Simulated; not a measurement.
Species: Xe4+. Configuration: [Kr] 4d10 5s2 5p2.

Calculated with a radial shooting solver on a logarithmic mesh with Libxc functionals: Dirac Kohn-Sham, PBEsol, spin-unpolarised, spherical densities, point nucleus; open shells are shared between the two j in proportion to 2j + 1; speed of light set to 116.481 atomic units (0.85 times the physical value, a model run).

Energy parts (eV):
total: -205065.841
kinetic: 223819.054
electron-nucleus: -501987.503
Hartree: 78141.655
exchange-correlation: -5039.047

Orbitals (lengths in bohr, moments of r in powers of bohr; <r^-3> diverges for s and p1/2):
| orbital | occ. | eigenvalue (eV) | <r^-3> | <r^2> |
|---|---|---|---|---|
| 1s1/2 | 2 | -34993.67 | - | 0.0009265 |
| 2s1/2 | 2 | -5543.016 | - | 0.01476 |
| 2p1/2 | 2 | -5207.370 | - | 0.01082 |
| 2p3/2 | 4 | -4739.786 | 5720 | 0.01260 |
| 3s1/2 | 2 | -1172.298 | - | 0.1034 |
| 3p1/2 | 2 | -1033.895 | - | 0.09820 |
| 3p3/2 | 4 | -944.7927 | 1123 | 0.1094 |
| 3d3/2 | 4 | -706.8857 | 179.5 | 0.09147 |
| 3d5/2 | 6 | -688.8638 | 160.3 | 0.09467 |
| 4s1/2 | 2 | -250.7581 | - | 0.5602 |
| 4p1/2 | 2 | -201.7798 | - | 0.6106 |
| 4p3/2 | 4 | -183.8810 | 226.0 | 0.6773 |
| 4d3/2 | 4 | -106.5344 | 28.34 | 0.8700 |
| 4d5/2 | 6 | -103.7583 | 24.99 | 0.8993 |
| 5s1/2 | 2 | -62.8989 | - | 3.162 |
| 5p1/2 | 0.666667 | -49.8921 | - | 3.909 |
| 5p3/2 | 1.33333 | -47.1594 | 34.77 | 4.281 |

The highest occupied level is 5p3/2 at -47.159 eV. The density falls to 0.001 e/bohr^3 at r = 3.41 bohr.

Run on one thread of a shared host, so times are rough (Arm Neoverse V2): 0.14 s of CPU time, 0.14 s wall, 14 iterations on 2476 mesh points.
